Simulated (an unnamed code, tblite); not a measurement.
Cost and result up the ladder for N-butyl-N-methylpyrrolidinium dicyanamide, `CCCC[N+]1(C)CCCC1.N#C[N-]C#N` (35 atoms). The state is a singlet with charge 0. Geometry: PBE-D4/def2-SVP.

```xyz
35

C     2.408    0.255   -3.558
C     1.300    0.674   -2.592
C     1.209   -0.236   -1.356
C     0.072    0.223   -0.454
N    -0.107   -0.552    0.844
C    -0.401   -1.995    0.545
C    -1.294    0.038    1.635
C    -0.862   -0.027    3.090
C     0.614    0.375    2.995
C     1.106   -0.404    1.775
H     3.405    0.279   -3.070
H     2.450    0.929   -4.437
H     2.248   -0.777   -3.937
H     1.458    1.724   -2.262
H     0.318    0.671   -3.115
H     2.187   -0.222   -0.824
H     1.046   -1.282   -1.693
H    -0.894    0.112   -0.981
H     0.166    1.290   -0.170
H    -1.290   -2.023   -0.124
H    -0.622   -2.510    1.498
H     0.483   -2.459    0.073
H    -1.416    1.090    1.302
H    -2.201   -0.526    1.351
H    -0.973   -1.048    3.515
H    -1.463    0.661    3.714
H     0.697    1.467    2.816
H     1.209    0.134    3.897
H     1.439   -1.424    2.045
H     1.924    0.089    1.222
N    -3.059   -1.095   -0.990
C    -3.241    0.082   -1.064
N    -3.441    1.370   -1.150
C    -2.612    2.189   -0.547
N    -1.859    2.929    0.006
```

The unnamed code on 2 threads of AMD EPYC 7R13 on a shared host and a share (18 GiB) of an NVIDIA H100 80GB HBM3; xTB runs through tblite. Times are rough, summed over both states, and most runs start from the orbitals of an earlier one. PBE0-D4/def2-TZVP serves as the yardstick here, not as an exact answer. The other state is a triplet.

The xTB rows come from tblite. Single mean-field runs in def2-TZVP are fitted with def2-universal-jkfit. HOMO above LUMO, or a gap near zero within one spin, warns that the state may not be the lowest or that an electron is smeared out.

xTB has no spin-polarisation term.

| level | functions | wall time | vertical triplet (eV) | difference from PBE0-D4/def2-TZVP (eV) | remarks |
| --- | --- | --- | --- | --- | --- |
| GFN2-xTB | 80 | – | 4.92 | -0.32 | – |
| GFN1-xTB | 100 | – | 4.69 | -0.56 | – |
| PBE-D4/def2-TZVP (with forces) | 585 | 14 s | 4.81 | -0.43 | gap within one spin near zero (triplet) |
| PBE0-D4/def2-TZVP | 585 | 18 s | 5.24 | 0.00 | – |
